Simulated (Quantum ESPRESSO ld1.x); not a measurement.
All-electron atom: Fm in [Xe] 4f14 5d10 5f12 6s1 6p6 7s2 6f1 (not the ground configuration). All-electron calculation, scalar-relativistic Kohn-Sham, LDA (Slater exchange, Perdew-Zunger correlation), spin-polarised, spherical densities, point nucleus; open shells are filled with parallel spins first. Program: ld1.x of Quantum ESPRESSO 7.5.

Normalised radial functions P(r) = r R(r), r in bohr:

```
   r/bohr * 6p down, o 5f up, + 7s up (the largest magnitude, 1.04, reaches the edge; | marks zero, & curves that meet)
 0.001048                             &+
 0.001514                             &+
 0.002187                             &+
  0.00316                             &+
 0.004602                             o&
  0.00665                             o&
 0.009608                             o+*
  0.01388                             &  *
  0.02006                            +o   *
  0.02898                           + o    *
  0.04187                            +|o *
   0.0605                           * |+o
  0.08741                       *     |  + o
   0.1263                         *   |+        o
   0.1839                          +  |    *        o
   0.2658                           + |       *  o
    0.384                        *  o |   +
   0.5548          o      *           |  +
   0.8016  o                    +     |  *
    1.158      o               +      |                     *
    1.673                o            |    +                *
    2.418                       o     |          *    +
    3.493                           o |  *           +
    5.047                             &      +
    7.292                             & +
    10.62                             &
    15.35                             &
    22.17                             &
    32.03                             &
    46.29                             &
```

6p down: eigenvalue -33.946 eV, 4 radial nodes at r = 0.0532, 0.151, 0.342, 0.759 bohr, <r> = 1.58 bohr, 90 % of the charge inside 2.29 bohr. 5f up: eigenvalue -16.282 eV, 1 radial node at r = 0.370 bohr, <r> = 1.08 bohr, 90 % of the charge inside 1.72 bohr. 7s up: eigenvalue -9.627 eV, 6 radial nodes at r = 0.0131, 0.0550, 0.142, 0.308, 0.643, 1.47 bohr, <r> = 3.26 bohr, 90 % of the charge inside 4.70 bohr.

Time and hardware: the calculation behind this took 1.2 s of wall time on one thread of Intel Xeon at 2.6 GHz. The host was shared with other jobs.
